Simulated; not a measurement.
Species: H$_{3}$O (charge 0, doublet). 
Geometry from a B3LYP-D3(BJ)/def2-TZVP optimisation:
```xyz
4

O      0.2540     0.2696     0.0104
H     -0.6053    -0.1667    -0.0041
H      0.8995    -0.4438    -0.0240
H     -2.3263    -1.5462    -0.0550
```
Charge 0, spin multiplicity 2.

Computed values are from the program. Correlated levels leave the core frozen unless marked. Open shells are spin-unrestricted. Spin-orbit coupling is left out. Non-relativistic. CBS marks a two-point X^-3 extrapolation of the correlation energy; Hartree-Fock from the larger set.

The atomisation energy De is 975.6 kJ/mol at CCSD(T)/CBS(aug-cc-pVTZ,aug-cc-pVQZ) and the vertical ionisation energy (to the triplet) is 12.64 eV at CCSD(T)/CBS(aug-cc-pVTZ,aug-cc-pVQZ). The vertical electron affinity (to the singlet; negative means unbound) is 1.32 eV at CCSD(T)/CBS(aug-cc-pVTZ,aug-cc-pVQZ) and the total energy comes out as -76.8752 Eh at CCSD(T)/CBS(aug-cc-pVTZ,aug-cc-pVQZ). The dipole moment is 1.91 D at CCSD(T)/aug-cc-pVDZ. The T1 diagnostic is 0.009 at CCSD/aug-cc-pVQZ.
